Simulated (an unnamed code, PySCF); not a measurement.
Ligands exchanged one at a time, Si CH3-C2H5. Isolated molecules, 0 K electronic values unless said otherwise. One relaxed conformer stands for each flexible species; it need not be the lowest. Strings in code marks are SMILES.

Quantity: redistribution energy (mixed species minus the weighted end members), in kJ/mol.

Level 1: frozen-core CCSD(T)/cc-pVDZ // B3LYP-D3(BJ)/def2-SVP (unnamed code)
Level 2: B3LYP/6-311+G** // B3LYP-D3(BJ)/def2-SVP (PySCF)
Level 3: M06-2X/6-31G* // B3LYP-D3(BJ)/def2-SVP (PySCF)
Level 4: HF/6-31G* // B3LYP-D3(BJ)/def2-SVP (PySCF)

| species | level 2 | level 3 | level 4 |
|---|---|---|---|
| 2 of 4 CH3 replaced by C2H5: `C([Si](C)(C)CC)C` (C–C–Si–C torsion 63°, C–Si–C–C torsion -57°) | -0.11 | 0.39 | -0.06 |
| 1 of 4 CH3 replaced by C2H5: `C[Si](C)(C)CC` (C–C–Si–C torsion 60°) | -0.12 | 0.73 | -0.08 |
| 3 of 4 CH3 replaced by C2H5: `CC[Si](C)(CC)CC` | 0.55 | 1.51 | 0.43 |

### Question
What does level 1 give for each?

### Answer

- 2 of 4 CH3 replaced by C2H5: `C([Si](C)(C)CC)C` (C–C–Si–C torsion 63°, C–Si–C–C torsion -57°): 0.64
- 1 of 4 CH3 replaced by C2H5: `C[Si](C)(C)CC` (C–C–Si–C torsion 60°): 0.72
- 3 of 4 CH3 replaced by C2H5: `CC[Si](C)(CC)CC`: 1.14
